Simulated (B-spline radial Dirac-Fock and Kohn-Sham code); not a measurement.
## How the binding energies of Cf⁶⁵⁺ add up

System: californium as Cf⁶⁵⁺ in the configuration [Ar] 3d10 4s2 4p3; nuclear rms radius 5.8435 fm (A = 251).

Input file task.json (cfg lists n, l and occupation; rrms is the nuclear radius in fm):

```json
{"items": [{
  "Z": 98,
  "q": 65,
  "cfg": [[1, 0, 2], [2, 0, 2], [2, 1, 6], [3, 0, 2], [3, 1, 6], [3, 2, 10], [4, 0, 2], [4, 1, 3]],
  "A": 251,
  "rrms": 5.8435,
  "do": ["binding"]
}]}
```

Launch: `python xray_run.py task.json out`

Calculated with a B-spline atomic structure program, using ΔSCF Dirac-Fock with Breit, self-energy and vacuum polarisation, finite nucleus, configuration average. Correlation energy is missing from these numbers. Energies are counted from the vacuum level. Subshells whose hole state is unreliable or did not converge are left out.

All terms are in eV, carry their sign (relaxation lowers the binding energy) and add up to the binding energy; ⟨r⟩ is the mean radius of the orbital in the initial state.

```
subshell  −ε (Koopmans)  relaxation    Breit      QED  binding energy  ⟨r⟩ (bohr)
      1s       140120.4      -65.71  -601.00  -321.84        139131.8       0.012
      2s        30311.4      -24.35   -78.78   -55.83         30152.4       0.051
   2p3/2        24130.7      -23.45   -65.75    -7.82         24033.7       0.052
      3s        10726.2       -4.91   -17.95   -13.61         10689.7       0.131
   3p3/2         9029.9       -4.37   -14.38    -2.34          9008.8       0.141
   3d3/2         8441.9       -6.14   -13.09     0.79          8423.5       0.121
   3d5/2         8186.4       -5.47    -9.03     0.18          8172.1       0.126
      4s         5201.2       -0.57    -6.19    -4.62          5189.8       0.262
      4p         4731.5       -0.55    -6.38    -0.78          4723.8       0.282
```

For the deepest level, K (1s), the Breit terms make up -0.432 % of the binding energy, QED -0.231 % and orbital relaxation -0.047 %.

Spin-orbit splittings: 3d 251.4 eV.

Going to the tabulated ground configuration of the next ion removes an electron from N2,3 (4p), computed at 4723.8 eV. NIST lists 4570 ± 30 eV as the ionisation energy of this species (theoretical), -153.80 eV from the computed value. Where a p, d or f shell is open in either ion the computed value averages over both j values and all terms, while the table refers to the lowest levels; that difference holds spin-orbit splitting (largest in heavy or highly charged ions), term energies where several electrons share open shells, and correlation, and it can reach 10 % or more.
